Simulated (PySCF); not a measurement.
Several molecules and their computed UV-vis stick spectra, shuffled. Level of theory: TDDFT CAM-B3LYP/def2-SVPD, vertical, gas phase, core orbitals frozen in the response (PySCF). Geometries: PBE0-D3(BJ)/def2-SVP; one conformer of each isolated species. Triplets are in the Tamm–Dancoff approximation. Atoms past krypton carry core potentials; spin–orbit coupling is left out.

A. `O[B](O)[GeH2][C](F)(F)F`
B. `OB(O)B1OCCO1`
C. `[F][Mo]([F])([F])([F])=[S]`

Lowest singlet levels (six at most, fewer where fewer were computed) with oscillator strengths:

1. 360 nm (f 0.001 summed over 2 states); 357 nm (f 0.000); 326 nm (f 0.000); 320 nm (f 0.000); 249 nm (f 0.000); 239 nm (f 0.009 summed over 2 states); T1 2.80 eV
2. 181 nm (f 0.020); 176 nm (f 0.028); 169 nm (f 0.000); 154 nm (f 0.063); 153 nm (f 0.025); 151 nm (f 0.000); T1 5.54 eV
3. 178 nm (f 0.025); 160 nm (f 0.093); 156 nm (f 0.033); 150 nm (f 0.013); 143 nm (f 0.014); 143 nm (f 0.024); T1 5.95 eV

Question: Which spectrum belongs to which structure?

Answer: 1 = C, 2 = B, 3 = A.
- A: S1 at 6.95 eV, HOMO→LUMO+1 (76%), HOMO→LUMO (17%); Löwdin shares by element: HOMO germanium 30%, boron 23%, oxygen 23% (atoms not listed hold the other 25%); LUMO boron 38%, oxygen 21%, germanium 17% (atoms not listed hold the other 24%); HOMO -10.08 and LUMO 0.47 eV.
- B: S1 at 6.85 eV, HOMO-1→LUMO (96%); Löwdin shares by element: HOMO oxygen 58% or more, carbon 18% (atoms not listed hold the other 24%); LUMO boron 52%, oxygen 24% or more (atoms not listed hold the other 24%); HOMO -9.62 and LUMO 0.60 eV.
- C: S1 at 3.44 eV, HOMO-1/HOMO→LUMO (100%); for S1 the Löwdin share of molybdenum is 18% in HOMO and 70% in LUMO; HOMO -11.12 and LUMO -3.57 eV; point group C4v, 4 of its 8 listed states under f = 0.0005.
A and B have S1 within 0.11 eV of each other; their strongest listed levels stand at 7.75 eV (f 0.093) and 8.05 eV (f 0.063).

A slash joins orbitals within 0.01 eV of each other, whose weights are summed (≥ marks a lower bound).

Run times: 3 timed runs behind this (TDDFT CAM-B3LYP/def2-SVPD; inputs of 6 to 14 atoms) needed 53 s to 8.2 min of wall time each, on one thread of Arm Neoverse V1 or Intel Xeon at 2.5 GHz (where recorded). Some hosts were shared with other jobs, which can slow a run.
